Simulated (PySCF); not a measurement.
Match each property card to its molecule.

Structures:
1. `C/C(F)=C/C#N`
2. `FC(F)(F)CC1[SiH2]C[SiH2]1`
3. `CC#C[Si@@H]1OCC[C@@H]1F`
4. `[O+]#[C-]->[Pd](<-[PH3])(<-[PH3])<-[PH3]`
5. `N#CC[C@H]1C=NCC1`
6. `[CH2]=[Nb]([Cl])([Cl])[Cl]`

Card P (geometry PBE0-D3(BJ)/def2-SVP):
- Rotational constants A, B, C: 1.568, 1.398, 0.996 GHz
- Static isotropic polarisability (CAM-B3LYP/def2-SVPD): 97.2 au
- Lowest singlet excitation (TDDFT CAM-B3LYP/def2-SVPD): 2.20 eV (563 nm, f = 0.002)
- Lowest triplet excitation (Tamm–Dancoff) (TDA CAM-B3LYP/def2-SVPD): 1.88 eV
- Dipole moment (CAM-B3LYP/def2-SVPD): 1.52 D

Card Q (geometry PBE0-D3(BJ)/def2-SVP):
- Rotational constants A, B, C: 9.947, 2.184, 1.811 GHz
- Static isotropic polarisability (B3LYP/def2-SVPD): 56.8 au
- Lowest singlet excitation (TDDFT B3LYP/def2-SVPD): 6.08 eV (204 nm, f = 0.436)
- Lowest triplet excitation (Tamm–Dancoff) (TDA B3LYP/def2-SVPD): 3.71 eV
- HOMO energy (B3LYP/def2-SVPD): -7.73 eV

Card R (geometry PBE0-D3(BJ)/def2-SVP):
- Rotational constants A, B, C: 5.529, 1.230, 1.075 GHz
- Static isotropic polarisability (CAM-B3LYP/def2-SVPD): 76.9 au
- Strongest line among the 6 lowest singlet transitions (TDDFT CAM-B3LYP/def2-SVPD): S2 at 7.36 eV (168 nm, f = 0.176)
- Dipole moment (CAM-B3LYP/def2-SVPD): 2.02 D
- Lowest singlet excitation (TDDFT CAM-B3LYP/def2-SVPD): 5.37 eV (231 nm, f = 0.002)

Card S (geometry PBE0-D3(BJ)/def2-SVP):
* Rotational constants A, B, C: 2.375, 0.643, 0.572 GHz
* Static isotropic polarisability (B3LYP/def2-SVPD): 101.8 au
* 13C chemical shifts (computed TMS as zero) by class (GIAO B97-2/pcSseg-1): 131.1 (1 C), 35.3 (1 C), 5.5 (1 C), -9.4 (1 C) ppm
* Lowest singlet excitation (TDDFT B3LYP/def2-SVPD): 6.27 eV (198 nm, f = 0.001)
* Lowest triplet excitation (Tamm–Dancoff) (TDA B3LYP/def2-SVPD): 6.08 eV

Card T (geometry PBE0-D3(BJ)/def2-SVP):
- Rotational constants A, B, C: 0.977, 0.906, 0.902 GHz
- Static isotropic polarisability (CAM-B3LYP/def2-SVPD): 140.6 au
- HOMO energy (CAM-B3LYP/def2-SVPD): -7.15 eV
- 13C chemical shifts (computed TMS as zero) by class (GIAO PBE0/pcSseg-1 (def2-TZVP on Pd)): 207.2 (1 C) ppm
- Lowest triplet excitation (Tamm–Dancoff) (TDA CAM-B3LYP/def2-SVPD): 4.15 eV
- Strongest line among the 10 lowest singlet transitions (TDDFT CAM-B3LYP/def2-SVPD): S6 at 5.17 eV (240 nm, f = 0.119)
- Dipole moment (CAM-B3LYP/def2-SVPD): 3.02 D

Card U (geometry PBE0-D3(BJ)/def2-SVP):
* Rotational constants A, B, C: 2.646, 0.784, 0.692 GHz
* Static isotropic polarisability (B3LYP/def2-SVPD): 100.6 au
* Isotropic shieldings of nuclei other than C and H, by class (GIAO HF/pcSseg-1): 318 (1 O), 461 (1 F), 414 (1 Si) ppm
* Vertical ionisation energy (ΔSCF B3LYP/def2-SVPD): 9.22 eV
* HOMO energy (B3LYP/def2-SVPD): -7.35 eV
* Strongest line among the 10 lowest singlet transitions (TDDFT B3LYP/def2-SVPD): S9 at 7.13 eV (174 nm, f = 0.061)

Species are written as SMILES; each is one conformer at its optimised geometry, gas phase (atoms past krypton carry core potentials, spin–orbit coupling is left out). Electronic properties by PySCF. NMR classes are plain means over equivalent atoms (diastereotopic ones count apart unless rotation or inversion swaps them), as if these changed places fast.

**Question.** Which card belongs to which structure?

**Answer.** P = 6, Q = 1, R = 5, S = 2, T = 4, U = 3. What ties each card to its structure:
- 1 (card Q), C4H4FN, monoisotopic mass 85.0 u, 6 heavy atoms: an asymmetric top with C = 1.811 GHz, the highest such constant on the cards; polarisability 56.8 au for 44 electrons.
- 2 (card S), C4H9F3Si2, monoisotopic mass 170.0 u, 9 heavy atoms: 4 C in 4 classes; the least shielded carbon (131.1 ppm) is a CF3 carbon; an asymmetric top with C = 0.572 GHz, the lowest such constant on the cards; polarisability 101.8 au for 88 electrons.
- 3 (card U), C6H9FOSi, monoisotopic mass 144.0 u, 9 heavy atoms: an asymmetric top with C = 0.692 GHz; polarisability 100.6 au for 76 electrons.
- 4 (card T), CH9OP3Pd, monoisotopic mass 235.9 u, 6 heavy atoms: 1 C in 1 class; a nearly prolate symmetric top with C = 0.902 GHz; polarisability 140.6 au for 114 electrons; dipole 3.02 D. NMR values of atoms bound to Pd lack the spin–orbit term that these neighbours bring.
- 5 (card R), C6H8N2, monoisotopic mass 108.1 u, 8 heavy atoms: an asymmetric top with C = 1.075 GHz; polarisability 76.9 au for 58 electrons; dipole 2.02 D.
- 6 (card P), CH2Cl3Nb, monoisotopic mass 211.8 u, 5 heavy atoms: an asymmetric top with C = 0.996 GHz; polarisability 97.2 au for 100 electrons; dipole 1.52 D.

Wall-clock times: B97-2/pcSseg-1 NMR shielding (18 atoms), 30 s; HF/pcSseg-1 NMR shielding (18 atoms), 36 s; PBE0/pcSseg-1 Pd:def2-TZVP NMR shielding (15 atoms), 44 s; TDDFT CAM-B3LYP/def2-SVPD (3 runs, 7 to 16 atoms), 17 s to 5.6 min each; PBE0-D3(BJ)/def2-SVP geometry optimisation (6 runs, 7 to 18 atoms), 29 s to 3.9 min each; TDDFT B3LYP/def2-SVPD (3 runs, 10 to 18 atoms), 46 s to 13 min each. They ran on one thread of various Arm Neoverse processors (where recorded). This isn't a like-for-like benchmark. Some hosts were shared with other jobs, which can slow a run.
